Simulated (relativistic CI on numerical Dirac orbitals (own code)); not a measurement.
# Og109+: computed level list

These numbers are calculated, not measured: Dirac-Coulomb-Breit CI, orbitals from a KLI potential per configuration, model QED, unscaled Slater integrals (own radial code, finite nucleus).

Configuration list (outside the closed core 1s2): 2s2 2p5, 2s 2p6, 2s2 2p4 3s, 2s2 2p4 3p, 2s2 2p4 3d, 2p6 3s, 2s 2p5 3s, 2s2 2p4 4s, 2p6 3p, 2s2 2p3 3s2, 2s2 2p4 4p, 2s2 2p4 4d, 2p6 3d, 2s 2p5 3p, 2s2 2p4 4f, 2s2 2p3 3s 3p, 2s 2p5 3d, 2s2 2p4 5s, 2s2 2p3 3s 3d, 2s2 2p4 5p, 2s2 2p3 3p2, 2s2 2p4 5d, 2s2 2p4 5f, 2s2 2p4 5g, 2s2 2p3 3p 3d, 2s2 2p3 3d2, 2s 2p4 3s2, 2s 2p5 4s, 2s 2p4 3s 3p, 2s 2p5 4p, 2s 2p5 4d, 2s 2p4 3s 3d, 2s 2p5 4f, 2s 2p4 3p2, 2s 2p4 3p 3d, 2s 2p5 5s. Levels of other configurations are missing.

```
No.  Configuration  Term     J   E (eV)    %  Landé g       jj configuration (%)
 41     2p4(1S) 4d    2D   3/2  33431.5   72    0.779        2p3/2^2 4d3/2 (100)
 42     2p4(3P) 4d    4F   9/2  33620.2   67    1.205        2p3/2^2 4d5/2 (100)
 43     2p4(1D) 4d    2F   7/2  33621.0   50    1.203        2p3/2^2 4d5/2 (100)
 44     2p4(3P) 4d    2P   1/2  33631.3   66    1.119        2p3/2^2 4d5/2 (100)
 45     2p4(3P) 4d    2D   5/2  33645.9   54    1.193        2p3/2^2 4d5/2 (100)
 46     2p4(3P) 4d    2P   3/2  33646.5   47    1.187        2p3/2^2 4d5/2 (100)
 47     2p4(3P) 4f   2G°   9/2  33663.7   40    1.014        2p3/2^2 4f5/2 (100)
 48     2p4(1D) 4f   2G°   7/2  33666.0   35    1.003        2p3/2^2 4f5/2 (100)
 49     2p4(1D) 4f   2F°   5/2  33668.3   36    0.973        2p3/2^2 4f5/2 (100)
 50     2p4(3P) 4f   4D°   3/2  33669.8   43    0.888        2p3/2^2 4f5/2 (100)
 51     2p4(3P) 4f   4D°   1/2  33670.3   67    0.299        2p3/2^2 4f5/2 (100)
 52     2p4(1S) 4d    2D   5/2  33761.7   69    1.179        2p3/2^2 4d5/2 (100)
 53     2p4(1S) 4f   2F°   5/2  33798.4   73    0.842         2p3/2^2 4f5/2 (98)
 54     2p4(3P) 4f   4G°  11/2  33809.5   67    1.165        2p3/2^2 4f7/2 (100)
 55     2p4(1D) 4f   2G°   9/2  33810.9   49    1.158        2p3/2^2 4f7/2 (100)
 56     2p4(1D) 4f   2F°   7/2  33814.8   54    1.144        2p3/2^2 4f7/2 (100)
 57     2p4(3P) 4f   2D°   3/2  33815.8   55    1.032        2p3/2^2 4f7/2 (100)
 58     2p4(1D) 4f   2D°   5/2  33816.9   50    1.110         2p3/2^2 4f7/2 (98)
 59     2p4(1S) 4f   2F°   7/2  33944.7   69    1.123        2p3/2^2 4f7/2 (100)
 60     2p4(3P) 3s    4P   3/2  34991.6   88    1.604     2p1/2 2p3/2^3 3s (100)
 61     2p4(1D) 3s    2D   5/2  34996.2   67    1.229     2p1/2 2p3/2^3 3s (100)
 62     2p4(3P) 3s    2P   1/2  35010.5   67    1.250     2p1/2 2p3/2^3 3s (100)
 63     2p4(1D) 3s    2D   3/2  35016.0   65    0.865     2p1/2 2p3/2^3 3s (100)
 64     2p4(3P) 3p   4P°   1/2  35204.7   50    1.698  2p1/2 2p3/2^3 3p1/2 (100)
 65     2p4(3P) 3p   4D°   3/2  35204.9   51    1.057  2p1/2 2p3/2^3 3p1/2 (100)
 66     2p4(1D) 3p   2F°   5/2  35205.7   52    0.962  2p1/2 2p3/2^3 3p1/2 (100)
 67     2p4(3P) 3p   2P°   3/2  35355.4   44    1.236   2p1/2 2p3/2^3 3p1/2 (98)
 68      2s 2p5 3s   4P°   5/2  35660.7  100    1.498        2s 2p3/2^3 3s (100)
 69      2s 2p5 3s   2P°   3/2  35732.5   69    1.331         2s 2p3/2^3 3s (99)
 70      2s 2p5 3s   2P°   1/2  35863.2   89    0.808        2s 2p3/2^3 3s (100)
 71      2s 2p5 3s   2P°   3/2  35898.9   84    1.320         2s 2p3/2^3 3s (99)
 72      2s 2p5 3p    2D   5/2  35899.4   44    1.231     2s 2p3/2^3 3p1/2 (100)
 73      2s 2p5 3p    4P   3/2  35911.4   44    1.552     2s 2p3/2^3 3p1/2 (100)
 74      2s 2p5 3p    2P   1/2  36086.4   44    1.257     2s 2p3/2^3 3p1/2 (100)
 75      2s 2p5 3p    2D   3/2  36087.3   60    0.923     2s 2p3/2^3 3p1/2 (100)
 76     2p4(3P) 5s    4P   5/2  36307.5   67    1.387           2p3/2^2 5s (100)
 77     2p4(3P) 5s    2P   3/2  36311.5   56    1.090           2p3/2^2 5s (100)
 78     2p4(3P) 5p   2D°   5/2  36352.6   37    1.120        2p3/2^2 5p1/2 (100)
 79     2p4(3P) 5p   4P°   3/2  36353.8   30    1.357        2p3/2^2 5p1/2 (100)
 80     2p4(1S) 5s    2S   1/2  36441.0   66    1.981           2p3/2^2 5s (100)
 81     2p4(1S) 5p   2P°   1/2  36484.9   74    0.645        2p3/2^2 5p1/2 (100)
 82     2p4(3P) 5p   4D°   7/2  37224.7   67    1.273        2p3/2^2 5p3/2 (100)
 83     2p4(3P) 5p   2D°   5/2  37225.3   52    1.268        2p3/2^2 5p3/2 (100)
 84     2p4(1D) 5p   2P°   1/2  37226.1   52    1.157        2p3/2^2 5p3/2 (100)
 85     2p4(3P) 5p   2P°   3/2  37243.3   53    1.254        2p3/2^2 5p3/2 (100)
 86     2p4(3P) 5d    2F   7/2  37271.3   39    1.045        2p3/2^2 5d3/2 (100)
 87     2p4(1D) 5d    2F   5/2  37272.7   30    1.076        2p3/2^2 5d3/2 (100)
 88     2p4(3P) 5d    4D   3/2  37274.1   28    1.146        2p3/2^2 5d3/2 (100)
 89     2p4(3P) 5d    4P   1/2  37274.5   54    1.674        2p3/2^2 5d3/2 (100)
 90     2p4(1S) 5p   2P°   3/2  37360.6   69    1.319        2p3/2^2 5p3/2 (100)
 91     2p4(1S) 5d    2D   3/2  37404.5   73    0.788        2p3/2^2 5d3/2 (100)
 92     2p4(3P) 5d    4F   9/2  37437.9   67    1.210        2p3/2^2 5d5/2 (100)
 93     2p4(1D) 5d    2F   7/2  37438.3   50    1.207        2p3/2^2 5d5/2 (100)
 94     2p4(3P) 5d    2P   1/2  37443.2   66    1.136        2p3/2^2 5d5/2 (100)
 95     2p4(3P) 5d    2D   5/2  37450.3   54    1.199        2p3/2^2 5d5/2 (100)
 96     2p4(3P) 5d    2P   3/2  37450.7   48    1.192        2p3/2^2 5d5/2 (100)
 97     2p4(3P) 5f   2G°   9/2  37459.8   40    1.019        2p3/2^2 5f5/2 (100)
 98     2p4(1D) 5f   2G°   7/2  37460.9   35    1.008        2p3/2^2 5f5/2 (100)
 99     2p4(1D) 5f   2F°   5/2  37462.1   36    0.979        2p3/2^2 5f5/2 (100)
100     2p4(3P) 5f   4D°   3/2  37462.8   43    0.894        2p3/2^2 5f5/2 (100)
101     2p4(3P) 5f   4D°   1/2  37463.0   67    0.316        2p3/2^2 5f5/2 (100)
102     2p4(3P) 5f   4G°  11/2  37534.9   67    1.169        2p3/2^2 5f7/2 (100)
103     2p4(1D) 5f   2G°   9/2  37535.6   49    1.163        2p3/2^2 5f7/2 (100)
104     2p4(3P) 5g    2H  11/2  37537.9   41    1.007        2p3/2^2 5g7/2 (100)
105     2p4(1D) 5f   2F°   7/2  37538.0   54    1.149        2p3/2^2 5f7/2 (100)
106     2p4(3P) 5f   2D°   3/2  37538.2   55    1.045        2p3/2^2 5f7/2 (100)
107     2p4(1D) 5g    2H   9/2  37538.6   38    0.985        2p3/2^2 5g7/2 (100)
108     2p4(1D) 5f   2D°   5/2  37538.9   47    1.123        2p3/2^2 5f7/2 (100)
109     2p4(1D) 5g    2G   7/2  37539.3   39    0.944        2p3/2^2 5g7/2 (100)
110     2p4(3P) 5g    4F   5/2  37539.8   37    0.854        2p3/2^2 5g7/2 (100)
```

Energies count from the lowest computed level; ° marks odd parity. Percentages are summed over parent terms; the parents shown are those of the largest component, closed shells are left out there. Filled j subshells are mostly left out of the jj labels.

The mean weight of the leading LS term, summed over parents, in these 70 levels is 55 %, and that of the leading jj configuration (from the same eigenvectors) 100 %, so jj coupling describes them better and the LS labels are nominal.

At this charge energies of transitions that change n are usually good to better than 1 %, and those within a shell (Δn = 0) to a few per cent.

LS names give the leading component of a level, which can be under half, so a name can repeat, a term be missing and a line seem to break the LS rules.

Run time: the run behind this took 4.8 s of wall time on one thread (processor not recorded).
